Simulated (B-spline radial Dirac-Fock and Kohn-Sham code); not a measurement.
**Core and valence levels of Cm³⁺**

System: curium as Cm³⁺ in the configuration [Rn] 5f6 7p1 (an excited configuration); nuclear rms radius 5.8153 fm (A = 247).

The run's input, task.json:

```json
{"items": [{
  "Z": 96,
  "q": 3,
  "cfg": [[1, 0, 2], [2, 0, 2], [2, 1, 6], [3, 0, 2], [3, 1, 6], [3, 2, 10], [4, 0, 2], [4, 1, 6], [4, 2, 10], [4, 3, 14], [5, 0, 2], [5, 1, 6], [5, 2, 10], [5, 3, 6], [6, 0, 2], [6, 1, 6], [7, 1, 1]],
  "A": 247,
  "rrms": 5.8153,
  "do": ["binding"]
}]}
```

Launch: `python xray_run.py task.json out`

Method: ΔSCF Dirac-Fock with Breit, self-energy and vacuum polarisation, finite nucleus, configuration average. Computed with a B-spline atomic structure program. No correlation. Energies are counted from the vacuum level.

All terms are in eV, carry their sign (relaxation lowers the binding energy) and add up to the binding energy; ⟨r⟩ is the mean radius of the orbital in the initial state.

| subshell | −ε (Koopmans) | relaxation | Breit | self-energy | vacuum polarisation | binding energy | ⟨r⟩ (bohr) |
| --- | --- | --- | --- | --- | --- | --- | --- |
| K (1s) | 129238.1 | -108.61 | -557.45 | -406.76 | 108.31 | 128273.6 | 0.013 |
| L1 (2s) | 24762.9 | -64.98 | -70.72 | -68.50 | 17.72 | 24576.4 | 0.053 |
| L2 (2p1/2) | 23889.9 | -71.14 | -117.14 | -7.48 | 2.43 | 23696.5 | 0.043 |
| L3 (2p3/2) | 19145.6 | -64.16 | -60.34 | -6.36 | -0.51 | 19014.3 | 0.053 |
| M1 (3s) | 6453.5 | -37.04 | -14.22 | -16.11 | 4.18 | 6390.3 | 0.138 |
| M2 (3p1/2) | 6055.9 | -38.76 | -23.95 | -2.18 | 0.64 | 5991.6 | 0.129 |
| M3 (3p3/2) | 4940.0 | -34.91 | -11.49 | -1.71 | -0.16 | 4891.7 | 0.148 |
| M4 (3d3/2) | 4320.2 | -38.80 | -10.36 | 0.99 | -0.18 | 4271.8 | 0.128 |
| M5 (3d5/2) | 4101.0 | -37.57 | -6.84 | 0.44 | -0.17 | 4056.9 | 0.134 |
| N1 (4s) | 1760.4 | -17.55 | -3.32 | -4.35 | 1.14 | 1736.3 | 0.298 |
| N2 (4p1/2) | 1577.5 | -17.76 | -5.73 | -0.50 | 0.16 | 1553.7 | 0.296 |
| N3 (4p3/2) | 1276.7 | -15.75 | -2.33 | -0.39 | -0.06 | 1258.2 | 0.332 |
| N4 (4d3/2) | 986.7 | -16.13 | -1.77 | 0.30 | -0.06 | 969.0 | 0.328 |
| N5 (4d5/2) | 931.8 | -15.55 | -0.91 | 0.17 | -0.05 | 915.5 | 0.338 |
| N6 (4f5/2) | 549.3 | -16.57 | -0.06 | 0.28 | -0.04 | 532.9 | 0.324 |
| N7 (4f7/2) | 534.7 | -16.26 | 0.32 | 0.22 | -0.04 | 519.0 | 0.330 |
| O1 (5s) | 442.6 | -7.18 | -0.74 | -1.10 | 0.29 | 433.8 | 0.618 |
| O2 (5p1/2) | 366.8 | -6.89 | -1.26 | -0.09 | 0.04 | 358.6 | 0.639 |
| O3 (5p3/2) | 292.3 | -5.83 | -0.41 | -0.06 | -0.02 | 286.0 | 0.715 |
| O4 (5d3/2) | 177.9 | -5.07 | -0.21 | 0.09 | -0.02 | 172.7 | 0.790 |
| O5 (5d5/2) | 166.5 | -4.78 | -0.04 | 0.06 | -0.02 | 161.7 | 0.817 |
| O6,7 (5f) | 45.71 | -2.68 | 0.13 | 0.05 | -0.01 | 43.19 | 1.150 |
| P1 (6s) | 98.17 | -1.54 | -0.14 | -0.24 | 0.06 | 96.32 | 1.345 |
| P2 (6p1/2) | 72.59 | -1.37 | -0.22 | -0.01 | 0.01 | 71.00 | 1.465 |
| P3 (6p3/2) | 58.44 | -0.99 | -0.05 | 0.00 | -0.01 | 57.39 | 1.669 |
| Q2,3 (7p) | 21.09 | -0.01 | -0.02 | 0.00 | 0.00 | 21.06 | 3.951 |

For the deepest level, K (1s), the Breit terms make up -0.435 % of the binding energy, QED -0.233 % and orbital relaxation -0.085 %.
